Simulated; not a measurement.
Gas-phase electronic energies from the program, PBE0-D4/def2-TZVP geometries. CCSD(T)/CBS is the MP2 limit (def2-TZVPP, def2-QZVPP) plus CCSD(T) − MP2 in def2-TZVPP, frozen cores. This one scheme is used for every species. Functionals use def2-TZVPP. B3LYP here is the variant with VWN-RPA as its local correlation; programs differ in this. Each species was taken in one conformer, which may not be the lowest.

Consider the ligand exchange at the Si–C bond: `N=C[SiH](N)F` + `N[SiH](N)O` → `N[Si@H](O)N[Si@@H](N)F` + `C=N`.

```json
{"level": "B3LYP-D4", "ΔE (kcal/mol)": "-22.5"}
{"level": "B3LYP", "ΔE (kcal/mol)": "-20.4"}
{"level": "CCSD/def2-TZVPP", "ΔE (kcal/mol)": "-22.7"}
{"level": "HF/CBS(def2)", "ΔE (kcal/mol)": "-22.0"}
```

Problem. What does CCSD(T)/CBS give? (Best estimate.)

Solution. The calculation gave: -22.3 kcal/mol. The listed levels differ from it by -0.2, 1.9, -0.4, 0.3 kcal/mol.

Largest T1 diagnostic among the species: 0.012.

The D4 term adds −2.2 kcal/mol with B3LYP and −1.3 kcal/mol with PBE0; it sums over pairs of atoms, weighted by their polarisabilities, and B3LYP, whose exchange is more repulsive, gets the larger term. From PBE to PBE0 (25 % exact exchange), in def2-TZVPP and without D4, ΔE moves by −1.2 kcal/mol.

CCSD(T)/CBS has its own doubt, a few kJ/mol and more with outer-core shells, so smaller differences from it don't rank the levels.

Wall-clock times of runs on species here (5 to 15 atoms): PBE0-D4/def2-TZVPP single point (4 runs), 0.8 to 3.6 s each on 2 to 4 threads, plus one NVIDIA H100 GPU for one of the runs; PBE0-D4/def2-TZVP vibrational analysis (3 runs), 11 s to 2.7 min each on 2 to 4 threads. They ran on AMD EPYC 7R13 or Arm Neoverse V2 (where recorded). Some hosts and some GPUs were shared with other jobs. The program was a development build.
